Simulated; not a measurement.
Reactions of CH6O2SSi (`CS[SiH](O)O`).

Isolated molecules relaxed with PBE0-D4/def2-TZVP; ΔE leaves out vibrations. CCSD(T)/CBS is the MP2 limit (def2-TZVPP, def2-QZVPP) plus CCSD(T) − MP2 in def2-TZVPP, frozen cores. This one scheme is used for every species, atoms too. DFT in def2-TZVPP. B3LYP here is the variant with VWN-RPA as its local correlation; programs differ in this. No spin–orbit coupling; open shells (•) take unrestricted orbitals. Spin–orbit coupling would lower the free atoms: a little for C, O, S, Si. Bonds to Ge are less sure, by a few kJ/mol each and by 10 to 20 or more in all where they break to atoms, as the def2 sets lack core-valence functions. Scalar relativity is left out up to krypton. One conformer a species, not always the lowest.

```tsv
reaction	ωB97X-V (kcal/mol)	B3LYP-D4 (kcal/mol)	MP2/CBS(def2) (kcal/mol)	CCSD/CBS(def2) (kcal/mol)	CCSD(T)/CBS(def2) (kcal/mol)
`CS[SiH](O)O` + H₂ → `CS[SiH2]O` + H₂O	21.6	21.9	22.8	20.9	21.4
`CS[SiH](O)O` → hydrogen peroxide + `CS[SiH]`	168.8	163.8	179.6	171.8	170.1
`CS[SiH](O)O` + H–F → `CS[SiH](O)F` + H₂O	-10.5	-10.4	-9.5	-10.3	-10.0
`CS[SiH](O)O` + `[SiH3]S` → `O[SiH](O)S[SiH3]` + CH₃SH	-1.6	-1.5	-1.9	-1.6	-1.7
`CS[SiH](O)O` + H–F → `O[SiH](O)F` + CH₃SH	-23.7	-23.4	-21.2	-23.8	-22.5
`CS[SiH](O)O` + `Cl[CH2][GeH3]` → `O[SiH](O)CCl` + `C[S][GeH3]`	0.6	0.3	1.6	0.9	1.1
`CS[SiH](O)O` + H₂S → `CS[SiH](O)S` + H₂O	11.1	10.9	8.8	10.8	10.0
`CS[SiH](O)O` → H₂O + `CS[Si]O`	60.5	55.5	60.5	58.1	57.4
`CS[SiH](O)O` → C• + 6 H• + 2 O• + S• + Si•	985.9	978.2	1007.4	972.6	987.4
`CS[SiH](O)O` + NH₃ → `CS[SiH](N)O` + H₂O	11.4	11.4	10.6	10.9	10.8
```

Largest T1 diagnostic: 0.016, for `CS[SiH]`.

Wall-clock times of runs on species here (2 to 12 atoms): PBE0-D4/def2-TZVPP single point (20 runs), 0.05 to 4.5 s each; wB97X-V/def2-TZVPP single point (20 runs), 0.15 to 12 s each; PBE0-D4/def2-TZVP relaxation (20 runs), 0.15 to 75 s each; MP2/def2-QZVPP single point (11 runs), 5.5 to 33 s each. They ran on 2 to 4 threads of various AMD EPYC, Arm Neoverse and Intel Xeon processors (where recorded). Some hosts were shared, so the times are rough. The program was a development build.
